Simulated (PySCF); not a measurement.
A side-by-side comparison of computed properties.

First species: C6H4BrNO2.
Cartesian coordinates in Å at the PBE0-D3(BJ)/def2-SVP level; atoms count from 1:
```
atom  x, y, z in Å
O1    -3.385    0.746    0.466
N2    -2.813   -0.297    0.239
O3    -3.351   -1.370    0.083
C4    -1.349   -0.257    0.147
C5    -0.693    0.954    0.347
C6     0.693    0.992    0.258
C7     1.394   -0.182   -0.032
Br8    3.269   -0.130   -0.157
C9     0.726   -1.393   -0.231
C10   -0.660   -1.430   -0.139
H11   -1.278    1.846    0.569
H12    1.233    1.927    0.411
H13    1.291   -2.298   -0.456
H14   -1.220   -2.354   -0.287
```

Second species: C7H7ClSe.
InChI=1S/C7H7ClSe/c1-9-7-4-2-6(8)3-5-7/h2-5H,1H3

Levels: wB97X-D/def2-SVPD for dipole moment, HOMO energy, LUMO energy, HOMO–LUMO gap, static isotropic polarisability and electronic spatial extent ⟨r²⟩ about the centre of nuclear charge; TDDFT wB97X-D/def2-SVPD for lowest singlet excitation; PBE0-D3(BJ)/def2-SVP for rotational constant A and rotational constant C. Geometries: PBE0-D3(BJ)/def2-SVP. Each structure is a single optimised conformer of the isolated species, non-relativistic unless stated. Electronic properties by PySCF.

Dipoles, sizes and rotational constants follow the conformer. The torsions of the flexible species, by atom-mapped SMILES:
- `[O:1]=[N+:2]([O-:3])[c:4]1[cH:5][cH:6][c:7]([Br:8])[cH:9][cH:10]1`: O1–N2–C4–C5 1°
- `[CH3:1][Se:2][c:3]1[cH:4][cH:5][c:6]([Cl:7])[cH:8][cH:9]1`: C1–Se2–C3–C4 0°

Values for the first species:

- Dipole moment: 3.16 D
- HOMO energy: -9.63 eV
- LUMO energy: -1.15 eV
- HOMO–LUMO gap: 8.48 eV
- Lowest singlet excitation: 4.07 eV
- Static isotropic polarisability: 109.7 au
- Electronic spatial extent ⟨r²⟩ about the centre of nuclear charge: 2699 bohr²
- Rotational constant A: 3.989 GHz
- Rotational constant C: 0.346 GHz

(1) Estimate the same properties for the second species, and the change in each.

## Answers

(1) 
```csv
property,first,second,second less first
dipole moment,3.16 D,2.17 D,-0.99 D
HOMO energy,-9.63 eV,-7.78 eV,+1.85 eV
LUMO energy,-1.15 eV,0.96 eV,+2.11 eV
HOMO–LUMO gap,8.48 eV,8.74 eV,+0.26 eV
lowest singlet excitation,4.07 eV,4.69 eV,+0.62 eV
static isotropic polarisability,109.7 au,127.3 au,+17.6 au
electronic spatial extent ⟨r²⟩ about the centre of nuclear charge,2699 bohr²,2691 bohr²,-8 bohr²
rotational constant A,3.989 GHz,3.661 GHz,-0.328 GHz
rotational constant C,0.346 GHz,0.354 GHz,+0.008 GHz
```

On the first: No computed singlet falls in the visible range (750 to 380 nm, 1.65 to 3.26 eV); S1 lies 0.81 eV above its blue end. The principal polarisabilities are 62.0, 106.7 and 160.4 au; their mean is the isotropic value. The calculation is non-relativistic and has no spin–orbit coupling, an omission that weighs most on bromine.

On the second: The polarisability is 18.86 Å³ as a volume (1 au = 0.148185 Å³), or 1.27 au for each of the 100 electrons. S1 lies 4.05 eV below the HOMO–LUMO gap; its leading configuration is HOMO→LUMO, weight 0.71. Relativistic effects, spin–orbit coupling among them, are left out although an element past zinc is present.

Wall times with 14 to 16 atoms in the input: PBE0-D3(BJ)/def2-SVP geometry optimisation (2 runs), 1.7 to 1.8 min each; TDDFT wB97X-D/def2-SVPD (2 runs), 67 s to 2.7 min each. They ran on one thread of Intel Xeon 6975P-C (where recorded). This isn't a like-for-like benchmark. Some hosts were shared with other jobs.
